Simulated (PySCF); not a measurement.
Intended: H4Sn (SMILES [SnH4]), singlet, at a GFN2-xTB geometry (such geometries of metal compounds can be far from the true shape) (core potentials on Sn), HF/def2-TZVP in PySCF.

Here is a job for PySCF.
```python
from pyscf import gto, scf

mol = gto.M(
    atom='''
Sn    0.000000   -0.000000   -0.000000
H    -1.092443    1.126904   -0.470603
H     0.231785   -1.076256   -1.213574
H    -0.560183   -0.783687    1.325459
H     1.420841    0.733038    0.358718
''',
    basis='def2-tzvp',
    ecp={'Sn': 'def2-tzvp'},
    charge=0,
    spin=2,
    verbose=4,
)

mf = scf.UHF(mol)
mf.kernel()
```

Output, abridged:

```
PySCF version 2.14.0

[INPUT] verbose = 4
[INPUT] num. atoms = 5
[INPUT] num. electrons = 26
[INPUT] charge = 0
[INPUT] spin (= nelec alpha-beta = 2S) = 2
[INPUT] symmetry False subgroup None
[INPUT] Mole.unit = angstrom
[INPUT] Symbol           X                Y                Z      unit          X                Y                Z       unit  Magmom
[INPUT]  1 Sn     0.000000000000   0.000000000000   0.000000000000 AA    0.000000000000   0.000000000000   0.000000000000 Bohr   0.0
[INPUT]  2 H     -1.092443000000   1.126904000000  -0.470603000000 AA   -2.064418076698   2.129539928677  -0.889310783399 Bohr   0.0
[INPUT]  3 H      0.231785000000  -1.076256000000  -1.213574000000 AA    0.438010169782  -2.033829079920  -2.293322491893 Bohr   0.0
[INPUT]  4 H     -0.560183000000  -0.783687000000   1.325459000000 AA   -1.058592449637  -1.480953797382   2.504754499340 Bohr   0.0
[INPUT]  5 H      1.420841000000   0.733038000000   0.358718000000 AA    2.685000356553   1.385241058899   0.677878775952 Bohr   0.0

nuclear repulsion = 29.6067997377712
number of shells = 32
number of NR pGTOs = 123
number of NR cGTOs = 74
basis = def2-tzvp
ecp = {'Sn': 'def2-tzvp'}

******** <class 'pyscf.scf.uhf.UHF'> ********
method = UHF
initial guess = minao
damping factor = 0
level_shift factor = 0
DIIS = <class 'pyscf.scf.diis.CDIIS'>
diis_start_cycle = 1
diis_space = 8
diis_damp = 0
SCF conv_tol = 1e-09
SCF conv_tol_grad = None
SCF max_cycles = 50
direct_scf = True
direct_scf_tol = 1e-13
number electrons alpha = 14  beta = 12
Set gradient conv threshold to 3.16228e-05
init E= -177.877995757778

cycle= 1 E= -214.727371603776  delta_E= -36.8  |g|= 1.48  |ddm|= 22.5

cycle= 2 E= -215.168364315  delta_E= -0.441  |g|= 0.751  |ddm|= 9.63

cycle= 3 E= -215.30892500935  delta_E= -0.141  |g|= 0.0796  |ddm|= 2.79

cycle= 4 E= -215.320140087728  delta_E= -0.0112  |g|= 0.0396  |ddm|= 0.938
cycle= 5 E= -215.33091396163  delta_E= -0.0108  |g|= 0.0315  |ddm|= 1.39
cycle= 6 E= -215.337936898074  delta_E= -0.00702  |g|= 0.0243  |ddm|= 1.22
cycle= 7 E= -215.344390328775  delta_E= -0.00645  |g|= 0.0175  |ddm|= 1.64
cycle= 8 E= -215.346074765963  delta_E= -0.00168  |g|= 0.0103  |ddm|= 0.512
cycle= 9 E= -215.347502632914  delta_E= -0.00143  |g|= 0.00684  |ddm|= 1.08
cycle= 10 E= -215.347641724347  delta_E= -0.000139  |g|= 0.00321  |ddm|= 0.152
cycle= 11 E= -215.347698693466  delta_E= -5.7e-05  |g|= 0.00174  |ddm|= 0.105
cycle= 12 E= -215.347729162402  delta_E= -3.05e-05  |g|= 0.00115  |ddm|= 0.12
cycle= 13 E= -215.347742238318  delta_E= -1.31e-05  |g|= 0.000615  |ddm|= 0.0688
cycle= 14 E= -215.347746285242  delta_E= -4.05e-06  |g|= 0.000364  |ddm|= 0.0422
cycle= 15 E= -215.347747476402  delta_E= -1.19e-06  |g|= 0.000299  |ddm|= 0.00934
cycle= 16 E= -215.347748662442  delta_E= -1.19e-06  |g|= 0.000248  |ddm|= 0.0124
cycle= 17 E= -215.347750170774  delta_E= -1.51e-06  |g|= 0.000172  |ddm|= 0.0194
cycle= 18 E= -215.347751123186  delta_E= -9.52e-07  |g|= 8.59e-05  |ddm|= 0.0225
cycle= 19 E= -215.347751297221  delta_E= -1.74e-07  |g|= 5.01e-05  |ddm|= 0.00948
cycle= 20 E= -215.347751336468  delta_E= -3.92e-08  |g|= 2.89e-05  |ddm|= 0.00499
cycle= 21 E= -215.347751343624  delta_E= -7.16e-09  |g|= 1.52e-05  |ddm|= 0.000949
cycle= 22 E= -215.347751346437  delta_E= -2.81e-09  |g|= 7.29e-06  |ddm|= 0.00122
cycle= 23 E= -215.347751346746  delta_E= -3.09e-10  |g|= 3.9e-06  |ddm|= 0.000258
Extra cycle  E= -215.347751346801  delta_E= -5.46e-11  |g|= 2.86e-06  |ddm|= 5.01e-05
converged SCF energy = -215.347751346801  <S^2> = 2.0051781  2S+1 = 3.0034501
```

### Question
Why isn't this the intended calculation, and what should change?

### Answer
The spin was typed as 2, another state of the same parity. The run ends without an error, but with the wrong result: -215.34775 Eh against -215.63800 Eh for the correct input (182.1 kcal/mol). Signs: electrons (alpha, beta) 14, 12 in place of 13, 13; <S^2> 2.01 in place of 0.00. Mend: spin=0.
```diff
     charge=0,
-    spin=2,
+    spin=0,
 )
-mf = scf.UHF(mol)
+mf = scf.RHF(mol)
 mf.kernel()
```
